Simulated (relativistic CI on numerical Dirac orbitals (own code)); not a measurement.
Radial Dirac CI calculation of Cm IV: levels, rates and radial parameters.

Command:

```sh
python run_levels.py task.json out
```

Input:

```
atom Cm  Z=96  charge=3  electrons=93
nucleus A=247  rms_radius_fm=5.8153
hamiltonian dirac-coulomb  breit=on  qed=on  c_scale=1
orbitals kli  potential=per-configuration
slater_scale 0.85
correlation p86
mixing on
configurations
  [Rn] 5f7
  [Rn] 5f6 6d
  [Rn] 5f6 7s
  [Rn] 5f6 7p
  [Rn] 5f6 5g
  [Rn] 5f5 6d 7s
  [Rn] 5f5 7s2
  [Xe] 4f14 5d10 5f8 6s2 6p5
end
```

Hardware: one thread of Neoverse-V2, on a shared host. Rates were computed among at most 60 levels.

How large is the problem, and how long does it take?

15291 determinants at the lowest M give 15291 levels; 82 SCF iterations in all; about 37 s of CPU and 0.79 GiB at the peak.
